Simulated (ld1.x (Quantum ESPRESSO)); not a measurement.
Building the PAW potential for Ir (Z = 77) (LDA (PZ), scalar-relativistic).

Ir, PAW, made with ld1.x (Quantum ESPRESSO) 7.5 (LDA (PZ), scalar-relativistic). Core [Xe] 4f14, reference 5d7 6s1 6p0 (charge +1). Waves: 6s (bound): rcut 2.30, rcutus 2.75 bohr; 6s channel at 1.7 Ry: rcut 2.30, rcutus 2.75 bohr; 6p (bound, empty): rcut 1.65, rcutus 2.30 bohr; 6p channel at 1.3 Ry: rcut 1.65, rcutus 2.30 bohr; 5d (bound): rcut 1.50, rcutus 1.60 bohr; 5d channel at 0.65 Ry: rcut 1.50, rcutus 1.60 bohr. Local part: all-electron potential smoothed inside 1.60 bohr (lloc = -2). Core correction: Bessel-smoothed model core inside 1.55 bohr. Augmentation charge: PSQ, inside the norm-conserving radii.

All-electron outer shells of the reference configuration (LDA (PZ), scalar-relativistic, ld1.x):

```
shell  level (eV)  outermost node (bohr)  outermost maximum (bohr)
   5p      -63.32                   0.54                      1.01
   5d      -15.59                   0.59                      1.29
   6s      -13.92                   1.17                      2.32
   6p       -7.42                   1.38                      3.02
```

(1) Estimate the cutoffs (Ry, on a coarse ladder) from which the occupation-weighted sum of valence levels, in a spherical-Bessel basis at the reference potential, stays within 10 and 1 mRy of its value at 400 Ry.

(2) What does a ghost test show?

(3) Is the overlap operator S = 1 + Σ q|β⟩⟨β| positive definite (Bessel basis up to 400 Ry)?

(4) Which valence shell sets the plane-wave cutoff?

## Answers

(1) 40 Ry and 70 Ry.

(2) Ghost state, extra bound levels that the all-electron valence spectrum of the same l lacks: p at -35.6 eV. A true bound ghost makes a file unfit for plane-wave use.

(3) Yes: its lowest eigenvalue is 0.52 (s channel).

(4) 5d: its level needs 40 Ry to come within 1 mRy, against 6 Ry for 6s.

Its largest configuration-test error is +218 meV (5d6 6s2 6p0). 2 of 9 tests not solved or not reliable. Not counted: 5d6 6s2 6p1 (solver errors, printed error -2.9 eV); 5d7 6s0 6p2 (pseudo-atom not self-consistent, printed error +53.9 eV).

The run behind this took 7.3 s of wall time on one thread (processor not recorded).
